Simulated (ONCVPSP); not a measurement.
## LDA (Perdew-Wang 92) ONCV dataset for curium, scalar-relativistic all-electron reference.

ONCVPSP 4.0.1 input, shortened (lines: element, Z, core and valence counts, functional; n l f; lmax; l rc ep ncon nbas qcut; lloc lpopt rc5 dvloc0; l nproj debl; icmod fcfact rcfact), LDA (Perdew-Wang 92), scalar-relativistic:

```
  Cm 96.00   13    5  -001012      upf
    1    0    2.00
    2    0    2.00
    2    1    6.00
    3    0    2.00
    3    1    6.00
    3    2   10.00
    4    0    2.00
    4    1    6.00
    4    2   10.00
    4    3   14.00
    5    0    2.00
    5    1    6.00
    5    2   10.00
    5    3    7.00
    6    0    2.00
    6    1    6.00
    6    2    1.00
    7    0    1.00
    3
    0    2.55    0.00    4    8    5.90
    1    2.80    0.00    4    7    3.90
    2    2.95    0.00    4    8    4.20
    3    1.30    0.00    3    7   11.90
    4    4    1.00    4.00
    0    2    2.70
    1    2    1.60
    2    2    3.50
    3    2    2.80
    0    0.00    0.00
```

In the p channel the program set the typed energies aside and used -1.198, 0.050 Ha.

All-electron outer shells of the reference configuration (LDA (PZ), scalar-relativistic, ld1.x):

```tsv
shell	level (eV)	outermost node (bohr)	outermost maximum (bohr)
5d	-127.53	0.40	0.73
6s	-62.80	0.71	1.23
6p	-32.60	0.82	1.49
5f	-13.42	0.40	0.91
7s	-10.19	1.60	3.07
6d	-8.10	0.98	2.19
```

Results:

* Cutoffs needed: 57 Ha and 63 Ha (the cutoffs (Ha) at which the residual kinetic energy of the hardest occupied pseudo-wave falls to 1 and 0.1 mHa per electron)
* Ghost test: ghosts flagged at negative energy: s at -81.4 eV; GHOST(+) flagged for p at 20.5 eV, d at 134.8 eV; a true bound ghost makes a file unfit for plane-wave use
* Largest excitation error: -17 meV (all-electron minus pseudo) for 5f7 6s2 6p6 6d0 7s0, out of 4 test configurations

Generation and tests took about 6.3 s on one core of a shared server CPU.
